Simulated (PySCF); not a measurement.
Compound: C₇H₁₃FO₂.
SMILES: `CC[C@@H]1COC[C@@H](CF)O1`

Computed, not measured: PySCF 2.14.0, density-fitted response routines, TDDFT B3LYP/def2-SVPD, vertical, gas phase, core orbitals frozen in the response. One conformer (not necessarily the lowest) at the PBE0-D3(BJ)/def2-SVP geometry, without solvent, vibrations or thermal averaging.

Computed states:

```
state  E (eV)       f
   S1    6.51  0.0037
   S2    6.75   0.041
   S3    6.99   0.013
   S4    7.05  0.0088
   S5    7.29  0.0030
   S6    7.58  0.0047
   S7    7.61  0.0085
   S8    7.78  0.0083
   S9    7.83  0.0055
  S10    7.94   0.022
```

Each state is given a Gaussian of 0.4 eV full width at half maximum, with ε(max) = 2.175×10⁸ f / Δν̃ (Δν̃ the width in cm⁻¹). The width is an assumption, not a result. The curve ends short of the highest state used, and states not computed would add to its high-energy end.

Question: Give the broadened spectrum and its maxima.

Answer: 
λ (nm), ε (L mol⁻¹ cm⁻¹) and a bar:
```
    168.8        752 #######
    169.6        775 #######
    170.3        831 #######
    171.1        932 ########
    171.8       1050 #########
    172.5       1191 ###########
    173.3       1375 ############
    174.0       1550 ##############
    174.8       1761 ################
    175.5       1950 ##################
    176.3       2168 ###################
    177.0       2357 #####################
    177.8       2568 #######################
    178.5       2744 #########################
    179.3       2931 ##########################
    180.0       3075 ############################
    180.8       3209 #############################
    181.5       3292 ##############################
    182.3       3340 ##############################
    183.0       3334 ##############################
    183.8       3271 #############################
    184.5       3165 ############################
    185.3       2992 ###########################
    186.0       2802 #########################
    186.7       2583 #######################
    187.5       2311 #####################
    188.2       2064 ###################
    189.0       1783 ################
    189.7       1546 ##############
    190.5       1294 ############
    191.2       1093 ##########
    192.0        890 ########
    192.7        736 #######
    193.5        586 #####
    194.2        476 ####
    195.0        372 ###
    195.7        297 ###
    196.5        228 ##
    197.2        179 ##
    198.0        135 #
    198.7        105 #
    199.5         77 #
    200.2         59 #
    200.9         45 
    201.7         32 
    202.4         24 
    203.2         17 
    203.9         12 
    204.7          8 
    205.4          6 
    206.2          4 
    206.9          3 
    207.7          2 
    208.4          1 
    209.2          1 
    209.9          1
```

Maxima: 183 nm (6.79 eV), ε about 3300, made up of S2 (80%) and S3 (13%) (ε in L mol⁻¹ cm⁻¹; maxima over ε = 5, shares over 10%).

Question: On this curve, what absorbance would a 10⁻⁵ mol/L sample give at 193 nm over a 1 cm path?

Answer: 193 nm is 6.424 eV, where ε is about 680 L mol⁻¹ cm⁻¹, so A = ε c l ≈ 0.0068 (Beer–Lambert, with the gas-phase spectrum and the assumed width).

Question: Coming from long wavelengths, where does ε first pass 100 L mol⁻¹ cm⁻¹?

Answer: At about 199 nm (6.24 eV), 0.27 eV below S1.

Question: What would ε be at 6.79 eV, the highest of these maxima, with half the width (0.2 eV)?

Answer: About 4990 L mol⁻¹ cm⁻¹ against 3340, a factor of about 1.5; a lone state at its own centre would give exactly 2.

All these states lie below the vertical ionisation energy of 9.02 eV (ΔSCF).

The TDDFT B3LYP/def2-SVPD run behind this (23 atoms in its input) took 5.8 min of wall time on one thread (processor not recorded).
